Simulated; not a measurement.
A set of 12 reactions (redistribution), with CCSD(T)/CBS values in kJ/mol:

| reaction | ΔE |
| --- | --- |
| `[OH][In]([SH])[Br]` + `OB(F)O[SiH3]` → `[OH][In]([F])[SH]` + `OB(Br)O[SiH3]` | 139.6 |
| `[Cl][AlH][GeH3]` + `C=C(F)B[SiH3]` → `[SiH3][AlH][GeH3]` + `C=C(F)BCl` | 53.0 |
| `FB(F)S` + `O[SiH2][GeH2][SH]` → `O[SiH2]B(F)F` + `[SH][GeH2][SH]` | 48.8 |
| `[F][Zn][BH][SiH3]` + `BO[SiH3]` → `[SiH3]BO[SiH3]` + `[BH2][Zn][F]` | 15.0 |
| `S[SiH](Cl)CCl` + `N[SiH](F)CF` → `FC[SiH](S)Cl` + `N[SiH](F)CCl` | 6.3 |
| `[OH][Ti]([SH])([Cl])[Cl]` + `[NH2][Mg][Cl]` → `[SH][Ti]([Cl])([Cl])[Cl]` + `[NH2][Mg][OH]` | 65.1 |
| `BCSC[SiH3]` + `FC[SiH2]S` → `BC[SiH2]S` + `FCSC[SiH3]` | -49.7 |
| `[SnH3][CH2][SnH3]` + `NC(F)[SiH2]O` → `N[CH](F)[SnH3]` + `O[SiH2][CH2][SnH3]` | -8.3 |
| `[SiH3][O][Zn][Cl]` + `[Li][N](C)C` → `C[N](C)[Zn][O][SiH3]` + `[Li][Cl]` | -75.6 |
| `FB(F)C1CC1` + `CO[SiH3]` → `COB(F)F` + `[SiH3]C1CC1` | -18.0 |
| `[AlH2][SiH2][SiH2]Cl` + `O[Si](F)(F)CCl` → `O[Si](F)([AlH2])CCl` + `F[SiH2][SiH2]Cl` | 72.0 |
| `[F][Al]([Cl])[SeH]` + `C[SiH2][SiH](O)F` → `C[SiH2][Al]([F])[Cl]` + `O[SiH](F)[SeH]` | 29.6 |

Program: an electronic-structure code. Geometries: PBE0-D4/def2-TZVP. ΔE: electronic, gas phase. CCSD(T)/CBS is the MP2 limit (def2-TZVPP, def2-QZVPP) plus CCSD(T) − MP2 in def2-TZVPP, frozen cores. This one scheme is used for every species. Functionals use def2-TZVPP. def2 core potentials past Kr. For Br, Ge, In, Li, Mg, Se, Sn, Ti outer-core shells are correlated without core-valence functions, which leaves a few kJ/mol of doubt a bond. Scalar relativity is left out up to krypton. One conformer a species, not always the lowest. Close contacts that the SMILES don't draw, and that count in the energies: Cl···Al 2.53 Å in `[AlH2][SiH2][SiH2]Cl`; Cl···Al 2.57 Å in `O[Si](F)([AlH2])CCl`.

(1) Give the mean, mean absolute and largest difference (level minus CCSD(T)/CBS, kJ/mol) for: PBE-D4, r2SCAN-D4, ωB97X-V, PBE, PBE0, HF/def2-TZVPP, MP2/def2-TZVPP, CCSD/def2-TZVPP, CCSD(T)/def2-TZVPP, HF/def2-QZVPP, MP2/def2-QZVPP, SCS-MP2/def2-QZVPP, HF/CBS(def2), MP2/CBS(def2). (Estimate.)

The largest T1 diagnostic in the set is 0.026, for `[SH][Ti]([Cl])([Cl])[Cl]` (customary mark 0.02).

CCSD(T)/CBS is a level of theory with its own doubt, and the functionals carry their triple-zeta basis error, so these figures describe this set and don't rank the functionals.

Results:

(1) Computed: 
```
             level  mean  mean absolute  largest
            PBE-D4  -3.3            4.4    -14.1
         r2SCAN-D4  -0.3            3.2      6.4
           ωB97X-V   0.0            3.0     15.3
               PBE  -3.2            4.7    -14.2
              PBE0  -0.5            3.7    -10.2
     HF/def2-TZVPP   6.5           10.1     35.2
    MP2/def2-TZVPP  -0.7            2.5     -9.0
   CCSD/def2-TZVPP   1.7            3.0     12.3
CCSD(T)/def2-TZVPP   0.4            2.1      4.9
     HF/def2-QZVPP   6.3           10.3     33.3
    MP2/def2-QZVPP  -1.0            2.5    -12.6
SCS-MP2/def2-QZVPP  -0.5            2.4     -6.3
      HF/CBS(def2)   6.3           10.3     33.1
     MP2/CBS(def2)  -1.1            2.9    -13.9
```

Wall times of runs on species here (2 to 15 atoms): PBE-D4/def2-TZVPP single point (48 runs), 0.6 to 12 s each on 2 to 4 threads, plus one NVIDIA H100 GPU for one of the runs; r2SCAN-D4/def2-TZVPP single point (48 runs), 0.86 to 17 s each on 2 to 4 threads, plus one NVIDIA H100 GPU for one of the runs; wB97X-V/def2-TZVPP single point (48 runs), 1.3 to 29 s each on 2 to 4 threads, plus one NVIDIA H100 GPU for one of the runs; MP2/def2-QZVPP single point (39 runs), 2.5 to 69 s each on 2 to 4 threads, plus one NVIDIA H100 GPU for one of the runs; PBE0-D4/def2-TZVP relaxation (48 runs), 1.3 s to 2 min each on 2 to 4 threads, plus one NVIDIA H100 GPU for 3 of the runs; CCSD(T)/def2-TZVPP single point (44 runs), 1.2 s to 11 min each on 2 to 4 threads, plus one NVIDIA H100 GPU for 5 of the runs. They ran on various AMD EPYC, Arm Neoverse and Intel Xeon processors (where recorded). Some hosts and some GPUs were shared, and the program was a development build.
